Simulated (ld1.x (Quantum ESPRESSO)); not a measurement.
## Building the PAW potential for Mg (PBE, scalar-relativistic).

| Quantity | Value |
| --- | --- |
| Element | Mg (Z = 12) |
| Generator | ld1.x (Quantum ESPRESSO) 7.5 |
| Type | PAW |
| Functional | PBE |
| Relativity | scalar-relativistic |
| Frozen core | [He] |
| Valence charge | 10 |
| Reference configuration | 2s2 2p6 3s1.5 3p0.5 |
| Partial waves | 2s (bound): rcut 0.95, rcutus 1.15 bohr; 3s (bound): rcut 0.95, rcutus 1.15 bohr; 2p (bound): rcut 1.35, rcutus 1.65 bohr; 3p (bound): rcut 1.35, rcutus 1.65 bohr |
| Local potential | all-electron potential smoothed inside 0.95 bohr (lloc = -2) |
| Core correction | Bessel-smoothed model core, default radius (core density twice the valence density) |
| Augmentation charge | BESSEL, radius 0.70 bohr |

(1) Estimate the cutoffs (Ry, on a coarse ladder) from which the occupation-weighted sum of valence levels, in a spherical-Bessel basis at the reference potential, stays within 10 and 1 mRy of its value at 400 Ry.

(2) Does the potential have ghost states?

(3) Is the overlap operator S = 1 + Σ q|β⟩⟨β| positive definite (Bessel basis up to 400 Ry)?

(4) Which valence shell sets the plane-wave cutoff?

Answers

(1) 50 Ry and 80 Ry.

(2) No extra level below or beside the all-electron valence levels (s, p, d, f tested).

(3) Yes: its lowest eigenvalue is 0.12 (p channel).

(4) 3s: its level needs 70 Ry to come within 1 mRy, against 55 Ry for 3p.

Its largest configuration-test error is +4.1 meV (2s2 2p6 3s0 3p1). 3 of 7 tests not solved or not reliable. Not counted: 2s2 2p6 3s0 3p2 (solver errors, printed error -1243 eV); 2s2 2p5 3s2 3p0 (solver errors, printed error -1005 eV); 2s1 2p6 3s2 3p0 (solver errors, printed error -1077 eV).

Cost: the run behind this took 1.6 s of wall time on one thread (processor not recorded).
